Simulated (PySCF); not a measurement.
## A computed series [M(NCS)2]+

Computed with PySCF 2.14.0, PBE0, def2-SVP on the ligands, density fitting, scalar-relativistic core potentials, no spin-orbit coupling, vacuum. Each member is relaxed from one template within its symmetry. Distances are means of the shortest metal–ligand contacts, charges and spins Mulliken's; removal energies are rigid, with the ligand's formal charge and no counterpoise, so too large; for an anion taken off a cation in vacuum most of it is the attraction of opposite charges, and multiply charged cations can part far more cheaply with an electron moved from ligand to metal. lcecp potentials hold a fixed number of 4f electrons in the core, out of states, spins and gaps. Ligands: NCS thiocyanate bound by N.

```csv
metal,basis on the metal,point group,M–NCS (Å),charge on M (e),removal of one NCS (eV),"strongest infrared band, degenerate modes summed (cm⁻¹)",unstable modes (below −25 cm⁻¹)
Er,lcecp-1-SVP with ECP57,C2v,2.052,1.42,13.26,2007,0
```

Order these by the M–NCS distance, lowest first.
A. Tb, lcecp-1-SVP with ECP54
B. Lu, lcecp-1-SVP with ECP60
C. La, lcecp-1-SVP with ECP46
D. Pr, lcecp-1-SVP with ECP48
E. Sm, lcecp-1-SVP with ECP51

B (2.027), A (2.085), E (2.122), D (2.163), C (2.198).

What else do they give?


```json
{"metal": "La", "basis on the metal": "lcecp-1-SVP with ECP46", "point group": "C2v", "M–NCS (Å)": "2.198", "charge on M (e)": "1.53", "removal of one NCS (eV)": "12.31", "strongest infrared band, degenerate modes summed (cm⁻¹)": "2000", "unstable modes (below −25 cm⁻¹)": "0"}
{"metal": "Pr", "basis on the metal": "lcecp-1-SVP with ECP48", "point group": "C2v", "M–NCS (Å)": "2.163", "charge on M (e)": "1.48", "removal of one NCS (eV)": "12.50", "strongest infrared band, degenerate modes summed (cm⁻¹)": "2001", "unstable modes (below −25 cm⁻¹)": "0"}
{"metal": "Sm", "basis on the metal": "lcecp-1-SVP with ECP51", "point group": "C2v", "M–NCS (Å)": "2.122", "charge on M (e)": "1.45", "removal of one NCS (eV)": "12.75", "strongest infrared band, degenerate modes summed (cm⁻¹)": "2001", "unstable modes (below −25 cm⁻¹)": "0"}
{"metal": "Tb", "basis on the metal": "lcecp-1-SVP with ECP54", "point group": "C2v", "M–NCS (Å)": "2.085", "charge on M (e)": "1.44", "removal of one NCS (eV)": "13.00", "strongest infrared band, degenerate modes summed (cm⁻¹)": "2004", "unstable modes (below −25 cm⁻¹)": "0"}
{"metal": "Lu", "basis on the metal": "lcecp-1-SVP with ECP60", "point group": "C2v", "M–NCS (Å)": "2.027", "charge on M (e)": "1.38", "removal of one NCS (eV)": "13.50", "strongest infrared band, degenerate modes summed (cm⁻¹)": "2011", "unstable modes (below −25 cm⁻¹)": "0"}
```

From La to Lu the M–NCS distance shrinks by 0.17 Å, the lanthanide contraction, and the energy to remove one NCS rises by 1.19 eV.

One start shape was tried for each, so a minimum needn't be the lowest isomer.

Cost: 24 timed runs behind this (inputs of 7 atoms) needed 0.8 s to 2 min of wall time each (median 56 s), on 2 threads of various Arm Neoverse and Intel Xeon processors. The hosts were shared, so the times are rough.
